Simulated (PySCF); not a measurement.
Ga(Cl)(OH)2(SH2) (ClGaH4O2S), SMILES S.[OH][Ga]([OH])[Cl] (of its parts, which are bonded in the computed structure), neutral, multiplicity 1.

Geometry: B3LYP-D3(BJ)/def2-SVP. The structure was generated by enumeration; whether it is a known compound was not checked. The values are those of a single conformer.

Method: PBE/def2-TZVP run with PySCF.

Isolated molecule, no solvent.

### Question
Estimate the frontier levels, gap, dipole moment and polarisability. (An estimate is asked for; the answer gives what the named calculation found.)

### Answer

| Item | Result |
|---|---|
| highest occupied level | -6.85 eV |
| lowest empty level | -1.46 eV |
| orbital gap | 5.39 eV |
| dipole moment | 2.30 D |
| quadrupole, principal values (traceless, Buckingham form, about the centre of nuclear charge) | -13.14, 6.57, 6.57 D·Å |
| mean static polarisability | 69.4 bohr³ (10.29 Å³) |
| polarisability, principal values | 63.9, 64.5, 79.9 bohr³ |
